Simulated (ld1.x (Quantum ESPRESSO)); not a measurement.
# Pseudopotential generation for oxygen (O): TM, LDA (PZ), scalar-relativistic.

```json
{"Element": "oxygen (O)", "Generator": "ld1.x (Quantum ESPRESSO) 7.5", "Type": "norm-conserving Troullier–Martins (Kleinman–Bylander form)", "Functional": "LDA (PZ)", "Relativity": "scalar-relativistic", "Frozen core": "[He]", "Valence charge": "6", "Reference configuration": "2s2 2p4", "Partial waves": "2s (bound): rc 0.65 bohr; 2p (bound): rc 2.15 bohr", "Local potential": "all-electron potential smoothed inside 0.55 bohr (lloc = -1)", "Core correction": "a·sin(br)/r model core inside 0.60 bohr"}
```

All-electron outer shells of the reference configuration (LDA (PZ), scalar-relativistic, ld1.x):

```
shell  level (eV)  outermost node (bohr)  outermost maximum (bohr)
   1s     -510.89                      –                      0.13
   2s      -23.75                   0.28                      0.88
   2p       -9.20                      –                      0.82
```

What the tests gave:

- Cutoffs needed: 140 Ry and 300 Ry (the cutoffs (Ry, on a coarse ladder) from which the occupation-weighted sum of valence levels, in a spherical-Bessel basis at the reference potential, stays within 10 and 1 mRy of its value at 400 Ry)
- Ghost test: no extra level below or beside the all-electron valence levels (s, p, d, f tested) (spherical-Bessel basis up to 400 Ry, 20 bohr box)
- Largest excitation error: +7848 meV (all-electron minus pseudo) for 2s2 2p0, out of 7 test configurations

Generation and tests took about 0.69 s on one core of a shared server CPU.
